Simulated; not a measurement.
BFO, charge +1, doublet, at a GFN2-xTB geometry (a state made from the parent by changing its charge; the spin is typed, not shown lowest). Base run: MP2/cc-pVDZ run with an electronic-structure code.

Here is a job for the program.
Input:
```yaml
crystal:
  periodic: [false, false, false]
  atoms:
    - {symbol: F, position_ang: [-0.00000000, -0.00000000, -1.18647100]}
    - {symbol: B, position_ang: [0.00000000, 0.00000000, 0.07261760]}
    - {symbol: O, position_ang: [0.00000000, 0.00000000, 1.28939388]}
basis:
  gaussian:
    orbitals: cc-pVDZ
total_charge: 1
magnetization: {spin_polarized: true, initial_magnetization: 1}
correlation: {method: mp2}
```

The base run was repeated with changes; each row names its change, and settings that it needs were set with it.

```csv
change,ΔE vs base (kcal/mol),SCF-reference <S^2>
base,0.000,0.755
charge = 3; multiplicity = 2,1360.7,1.753
charge = 1; multiplicity = 6,472.2,8.760
charge = 0; multiplicity = 1,-305.9,0.000
charge = 2; multiplicity = 1,614.1,0.000
charge = 1; multiplicity = 4,243.0,3.762
charge = 2; multiplicity = 3,552.4,2.013
```

All states are at the same geometry, so the differences are vertical. Another spin state of an ion may lie lower. Anions depend strongly on diffuse functions, and one that lies above the neutral species isn't bound at this level. A row whose <S^2> is well above S(S+1) is a mixture of spin states.
